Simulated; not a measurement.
Species: N. Configuration: [He] 2s2 2p1 3d2 (not the ground configuration). Calculated with a radial shooting solver on a logarithmic mesh with Libxc functionals: scalar-relativistic Kohn-Sham, BLYP, spin-unpolarised, spherical densities, finite nucleus; Fermi nuclear charge, rms radius 2.5582 fm.

Normalised radial functions P(r) = r R(r), r in bohr:

```
   r/bohr * 1s, o 2s, + 2p (the largest magnitude, 1.88, reaches the edge; | marks zero, & curves that meet)
  0.01545                             + o    *
   0.0198                             + o      *
  0.02558                             +  o       *
  0.03304                             +  o         *
  0.04268                             +   o           *
  0.05513                             +    o             *
  0.07122                             |+    o               *
  0.09126                             |+    o                  *
   0.1179                             | +   o                   *
   0.1523                             |  +  o                    *
   0.1967                             |   +o                    *
   0.2541                             |  o +                 *
   0.3282                            o|      +          *
   0.4206                         o   |        +   *
   0.5433                    o        |       *  +
   0.7018                 o           |   *        +
   0.9066               o             |*           +
    1.171                o            *           +
    1.513                   o         *        +
    1.954                       o     *     +
    2.504                          o  *   +
    3.235                            o* +
    4.179                             &
    5.398                             &
    6.972                             &
    9.007                             &
    11.54                             &
    14.91                             &
    19.26                             &
```

1s: eigenvalue -413.76 eV, 0 radial nodes, <r> = 0.229 bohr, 90 % of the charge inside 0.411 bohr. 2s: eigenvalue -38.219 eV, 1 radial node at r = 0.316 bohr, <r> = 1.18 bohr, 90 % of the charge inside 1.84 bohr. 2p: eigenvalue -26.735 eV, 0 radial nodes, <r> = 1.15 bohr, 90 % of the charge inside 1.90 bohr.

Run time: the run behind this needed 0.08 s on one thread of Arm Neoverse V2. The host was shared with other jobs.
